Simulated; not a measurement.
Isolated molecules relaxed with PBE0-D4/def2-TZVP; ΔE leaves out vibrations. CCSD(T)/CBS adds triple-zeta CCSD(T) − MP2 to the extrapolated MP2 energy (def2 sets, frozen cores). This one scheme is used for every species. DFT in def2-TZVPP. B3LYP here is the variant with VWN-RPA as its local correlation; programs differ in this. Scalar relativity is left out up to krypton. Each species was taken in one conformer, which may not be the lowest.

Reaction (cleavage of the Si–Si bond): `O[SiH2][SiH2]F` + `[NH2][ZnH]` → `O[SiH2][NH][ZnH]` + `F[SiH3]`

(1) Is it downhill or uphill in electronic energy at CCSD(T)/CBS, and by how much? (An estimate is asked.)

(2) What do these levels give: PBE-D4, r2SCAN-D4, PBE0-D4, B3LYP-D4, ωB97M-V, B2PLYP, PBE, r2SCAN, MP2/def2-TZVPP, SCS-MP2/def2-QZVPP, HF/CBS(def2), MP2/CBS(def2)? (Best estimate.)

Largest T1 diagnostic among the species: 0.016.

Answers

(1) The program gave: Downhill: ΔE = -109.1 kJ/mol.

(2) Computed: PBE-D4 -83.2, r2SCAN-D4 -104.1, PBE0-D4 -93.6, B3LYP-D4 -100.8, ωB97M-V -111.5, B2PLYP -106.6, PBE -80.9, r2SCAN -103.7, MP2/def2-TZVPP -118.1, SCS-MP2/def2-QZVPP -116.8, HF/CBS(def2) -123.0, MP2/CBS(def2) -115.5 kJ/mol.

The D4 term adds −3.7 kJ/mol with B3LYP and −1.8 kJ/mol with PBE0; it sums over pairs of atoms, weighted by their polarisabilities, and B3LYP, whose exchange is more repulsive, gets the larger term. In def2-TZVPP, CCSD(T) changes the Hartree–Fock value by +10.5 kJ/mol (the triples alone add +0.6 kJ/mol) and MP2 by +4.1 kJ/mol. From PBE to PBE0 (25 % exact exchange), in def2-TZVPP and without D4, ΔE moves by −10.9 kJ/mol.

Wall times of runs on species here (5 to 9 atoms): PBE-D4/def2-TZVPP single point (4 runs), 0.65 to 2.5 s each on 2 to 4 threads; CCSD(T)/def2-QZVPP single point (2 runs), 13 to 28 s each on 2 threads, plus one NVIDIA H100 GPU for one of the runs. They ran on AMD EPYC 7R13 or Arm Neoverse V1 (where recorded). Some hosts and some GPUs were shared, and the program was a development build.
